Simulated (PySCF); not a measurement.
Be, charge +1, doublet; B3LYP/def2-SVP, COSMO(chloroform) (PySCF).

The PySCF input:
```python
from pyscf import gto, scf, dft, solvent

mol = gto.Mole()
mol.atom = '''
    Be    0.000000    0.000000    0.000000
'''
mol.basis = 'def2-svp'
mol.charge = 1
mol.spin = 1
mol.verbose = 3
mol.build()

mf = dft.UKS(mol)
mf.xc = 'b3lyp'
mf = mf.PCM()
mf.with_solvent.method = 'COSMO'
mf.with_solvent.eps = 4.7113
mf.kernel()
mf.analyze()
```

What the program printed (banner, timings and long lists left out):

```
WARN: PCM is an experimental feature. It is still in testing.
Features and APIs may be changed in the future.

converged SCF energy = -14.4272018179326  <S^2> = 0.75000056  2S+1 = 2.0000006
**** MO energy ****
                             alpha | beta                alpha | beta
MO #1   energy= -4.32311608184065  | -4.30359581836751  occ= 1 | 1
MO #2   energy= -0.351745489547259 | -0.220287248749254 occ= 1 | 0
MO #3   energy= -0.155695723529827 | -0.0904797046228364 occ= 0 | 0
MO #4   energy= -0.155695723529826 | -0.0904797046228364 occ= 0 | 0
MO #5   energy= -0.155695723529826 | -0.0904797046228362 occ= 0 | 0
MO #6   energy= 0.0395824928402549 | 0.0619404088544986 occ= 0 | 0
MO #7   energy= 0.112500430375323  | 0.133994385852964  occ= 0 | 0
MO #8   energy= 0.112500430375324  | 0.133994385852964  occ= 0 | 0
MO #9   energy= 0.112500430375325  | 0.133994385852964  occ= 0 | 0

To work with the spin densities directly, `use mulliken_meta_spin()` only printing them here.

 ** Mulliken spin pop alpha/beta on meta-lowdin orthogonal AOs **
 ** Mulliken Spin Density (per atom)  **
spin density of  0 Be =      1.00000
 ** Mulliken pop alpha/beta on meta-lowdin orthogonal AOs **
 ** Mulliken atomic charges   ( Nelec_alpha | Nelec_beta ) **
charge of  0Be =      1.00000  (     2.00000      1.00000 )

WARN: System has nonzero charge 1; the dipole moment is origin-dependent.
Location of origin: [0. 0. 0.]

Dipole moment(X, Y, Z, Debye):  0.00000, -0.00000,  0.00000
```
